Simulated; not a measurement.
Results of a calculation; reference values are marked as such.
Task: Am LXXXVI, 10 electrons, occupied as [Ne] (the NIST ground configuration). Code: a radial shooting solver on a logarithmic mesh with Libxc functionals. Model: Dirac Kohn-Sham, exchange-only PBE, spin-unpolarised, spherical densities, finite nucleus; Fermi nuclear charge, rms radius 5.9048 fm. Some entries of the table are withheld. Estimate them.

orbital  occ.  eigenvalue (eV)  <1/r> (bohr^-1)
1s1/2       2        -134231.8            129.9
2s1/2       2              (1)            33.58
2p1/2       2              (2)            33.52
2p3/2       4              (3)            24.04
3s1/2       0        -13311.00            13.33
3p1/2       0        -13092.48            13.25
3p3/2       0        -11784.82            10.59

Result: 
(1) 2s1/2 eigenvalue (eV): -32238.10
(2) 2p1/2 eigenvalue (eV): -31594.59
(3) 2p3/2 eigenvalue (eV): -26950.02

The calculation behind this took 0.04 s (wall time) on one thread (processor not recorded).
